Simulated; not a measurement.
Reactions of `[AlH2][CH2]C(Cl)Cl`.

Calculated with an electronic-structure code (gas phase, PBE0-D4/def2-TZVP geometries, no zero-point term in ΔE). CCSD(T)/CBS is the MP2 limit (def2-TZVPP, def2-QZVPP) plus CCSD(T) − MP2 in def2-TZVPP, frozen cores. This one scheme is used for every species. One conformer a species, not always the lowest. Close contacts that the SMILES don't draw, and that count in the energies: Cl···Al 2.53 Å in `[AlH2][CH2]C(Cl)Cl`.

Task: Order these by ΔE at CCSD(T)/CBS, lowest first. (Best estimate.)
A. `[AlH2][CH2]C(Cl)Cl` + `N[SiH3]` → `N[SiH2]C(Cl)Cl` + `[CH3][AlH2]`
B. `[AlH2][CH2]C(Cl)Cl` → `Cl[C]Cl` + `[CH3][AlH2]`
C. `[AlH2][CH2]C(Cl)Cl` + HCl → `ClCC(Cl)Cl` + `[AlH3]`
D. `[AlH2][CH2]C(Cl)Cl` + `BN` → `B[NH][AlH2]` + `CC(Cl)Cl`

Result: D (-0.73 eV), A (-0.18 eV), C (+0.90 eV), B (+3.39 eV).

Largest T1 diagnostic: 0.020, for `Cl[C]Cl`.

Wall-clock times of runs on species here: MP2/def2-QZVPP single point (5 runs), 8.5 to 27 s each. They ran on 2 to 4 threads of Arm Neoverse V1 or Arm Neoverse V2. Shared hosts; development build.
